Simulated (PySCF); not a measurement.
A table of computed properties in which two entries of one column were swapped by mistake.

| no. | species (SMILES) | level of the electronic properties | smallest rotational constant | HOMO energy | HOMO–LUMO gap |
| --- | --- | --- | --- | --- | --- |
| 1 | c1nncs1 | PBE0/pcSseg-1 | 0.526 GHz | -7.78 eV | 6.40 eV |
| 2 | C=Cc1c(C)c[p-]c1C | PBE0/pcSseg-1 | 0.795 GHz | -0.53 eV | 4.55 eV |
| 3 | C=Cc1cpc(C)cp1 | PBE0/pcSseg-1 | 0.625 GHz | -6.68 eV | 4.35 eV |
| 4 | FC[C@H]([SiH3])[SiH]1[SiH2][SiH2][SiH2]1 | PBE0/pcSseg-1 | 3.468 GHz | -7.47 eV | 6.02 eV |
| 5 | CC(C)[C@@H]1C=CC[SiH2]1 | PBE0/pcSseg-1 | 1.098 GHz | -7.01 eV | 7.68 eV |
| 6 | CCPC(C)(C)C | PBE0/pcSseg-1 | 1.158 GHz | -6.66 eV | 7.49 eV |
| 7 | C/C=N/N=C\CC | B3LYP/def2-SVPD | 1.064 GHz | -6.44 eV | 6.09 eV |

Geometries and rotational constants: GFN2-xTB. Each SMILES stands for a single optimised conformer of the isolated species, non-relativistic unless stated. Electronic properties by PySCF.

The conformers computed, where there is a choice (atom-mapped SMILES and torsion angles):
- `[CH2:1]=[CH:2][c:3]1[c:4]([CH3:5])[cH:6][p-:7][c:8]1[CH3:9]`: C1–C2–C3–C4 5°
- `[CH2:1]=[CH:2][c:3]1[cH:4][p:5][c:6]([CH3:7])[cH:8][p:9]1`: C1–C2–C3–C4 -6°
- `[F:1][CH2:2][C@H:3]([SiH3:4])[SiH:5]1[SiH2:6][SiH2:7][SiH2:8]1`: F1–C2–C3–Si4 72°, C2–C3–Si5–Si6 63°
- `[CH3:1][CH2:2][PH:3][C:4]([CH3:5])([CH3:6])[CH3:7]`: C1–C2–P3–C4 -172°, C2–P3–C4–C5 171°
- `[CH3:1]/[CH:2]=[N:3]/[N:4]=[CH:5]\[CH2:6][CH3:7]`: C2–N3–N4–C5 99°, N4–C5–C6–C7 130°

The conformers of `CC(C)[C@@H]1C=CC[SiH2]1` aren't listed.

Task: Which two entries changed places?

Result: The smallest rotational constant of rows 4 and 1. The true values are 0.526 GHz for `FC[C@H]([SiH3])[SiH]1[SiH2][SiH2][SiH2]1` (21 atoms, 104 electrons) and 3.468 GHz for `c1nncs1` (7 atoms, 44 electrons), the smallest and the largest in that column.

Task: Restore the column in rising order.

Result: row 4: 0.526 GHz, row 3: 0.625 GHz, row 2: 0.795 GHz, row 7: 1.064 GHz, row 5: 1.098 GHz, row 6: 1.158 GHz, row 1: 3.468 GHz.

Task: Give the restored column in cm⁻¹.

Result: row 1: 0.1157 cm⁻¹, row 2: 0.0265 cm⁻¹, row 3: 0.0208 cm⁻¹, row 4: 0.0175 cm⁻¹, row 5: 0.0366 cm⁻¹, row 6: 0.0386 cm⁻¹, row 7: 0.0355 cm⁻¹.

Wall-clock times: PBE0/pcSseg-1 NMR shielding (6 runs, 7 to 22 atoms), 5.6 s to 2 min each; TDDFT B3LYP/def2-SVPD (17 atoms), 70 s. They ran on one thread of Arm Neoverse N1 or Arm Neoverse V1 (where recorded). The times give a sense of scale, and aren't a controlled comparison. Some hosts were shared with other jobs.
